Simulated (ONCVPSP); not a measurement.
zirconium (Zr): ONCV pseudisation with PBE, scalar-relativistic reference atom.

```json
{
 "Element": "Zr",
 "Generator": "ONCVPSP 4.0.1",
 "Type": "optimised norm-conserving Vanderbilt (ONCV)",
 "Functional": "PBE",
 "Relativity": "scalar-relativistic",
 "Frozen core": "[Kr]",
 "Valence charge": "4",
 "Reference configuration": "4d2 5s1 (charge +1)",
 "Partial waves": "5s: rc 3.00 bohr, ncon 3, nbas 6, qcut 2.1 1/bohr, 2 projectors, debl 3.2 Ha; p scattering state at 0.21 Ha: rc 2.25 bohr, ncon 5, nbas 9, qcut 3.5 1/bohr, 1 projector; 4d: rc 2.25 bohr, ncon 4, nbas 9, qcut 8.1 1/bohr, 2 projectors, debl 1.5 Ha",
 "Local potential": "polynomial inside 2.15 bohr (lpopt 4, dvloc0 0 Ha)",
 "Core correction": "Teter function, fcfact 4.5, rcfact 1.4"
}
```

All-electron outer shells of the reference configuration (PBE, scalar-relativistic, ld1.x):

```tsv
shell	level (eV)	outermost node (bohr)	outermost maximum (bohr)
4p	-39.14	0.56	1.17
4d	-9.98	0.58	1.59
5s	-9.94	1.46	3.00
```

Does this generation succeed?

No. ONCVPSP 4.0.1 stopped with "optimize: ERROR ps0norm > uunorm, code will stop": the continuity conditions at rc already need more norm inside rc than the all-electron wave has, so norm conservation cannot be met. It happened in the p channel.

Timing: the ONCVPSP run behind this lasted 1.5 s of wall time on one thread (processor not recorded).
